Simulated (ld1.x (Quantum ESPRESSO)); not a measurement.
plutonium: excitation energies, all-electron against PAW

```
Element                 : plutonium (Pu)
Generator               : ld1.x (Quantum ESPRESSO) 7.5
Type                    : PAW
Functional              : LDA (PZ)
Relativity              : scalar-relativistic
Frozen core             : [Xe] 4f14 5d10
Valence charge          : 16
Reference configuration : 5f6 6s2 6p6 6d0 7s2 7p0
Partial waves           : 6s (bound): rcut 2.10, rcutus 2.55 bohr; 7s (bound): rcut 2.10, rcutus 2.55 bohr; 6p (bound): rcut 2.45, rcutus 3.20 bohr; 7p (bound, empty): rcut 2.45, rcutus 3.20 bohr; 6d (bound, empty): rcut 2.40, rcutus 3.30 bohr; 6d channel at 4.65 Ry: rcut 2.40, rcutus 3.30 bohr; 5f (bound): rcut 1.10, rcutus 1.30 bohr; 5f channel at 0.2 Ry: rcut 1.10, rcutus 1.30 bohr
Local potential         : all-electron potential smoothed inside 1.30 bohr (lloc = -1)
Core correction         : Bessel-smoothed model core, default radius (core density twice the valence density)
Augmentation charge     : PSQ, inside the norm-conserving radii
```

Energies are relative to the spin-unpolarised reference configuration 5f6 6s2 6p6 6d0 7s2 7p0; without spin polarisation the order of configurations can differ from experiment. Spin-polarised rows fill each open shell by Hund’s rule, majority spin first. Not all tests gave a result: test run stopped at test 9 of 9 (negative rho).

Its overlap operator is not positive definite in a basis up to 400 Ry (lowest eigenvalue s -0.01, p -0.73), so the file is unfit for use: the generalised eigenproblem breaks down once the basis is large enough, and its test numbers describe a broken file.

```tsv
valence configuration	charge	ΔE all-electron (eV)	error AE − PS (meV)
5f6 6s2 6p6 6d0 7s1 7p0	+1	6.576	+30
5f6 6s2 6p6 6d0 7s0 7p0	+2	18.559	+237
5f5 6s2 6p6 6d0 7s0 7p0	+3	40.461	-54
5f6 6s2 6p5 6d0 7s2 7p0	+1	27.077	-68
5f6 6s2 6p6 6d0 7s0 7p2	0	6.529	+379
5f7 6s2 6p6 6d0 7s0 7p0	+1	8.701	+62
5f5 6s2 6p6 6d1 7s1 7p0	+1	8.958	-91
5f6 6s2 6p6 6d0 7s2 7p0 (spin-polarised)	0	-4.050	-42
```

Levels in the configuration 5f5 6s2 6p6 6d0 7s0 7p0:

```tsv
level	all-electron (eV)	pseudo (eV)
5f	-28.587	-29.374
6s	-75.708	-76.284
6p	-47.964	-48.321
```

The ghost test of this file was not conclusive.

Cost: the calculation behind this needed 4.6 s of wall time on one thread (processor not recorded).
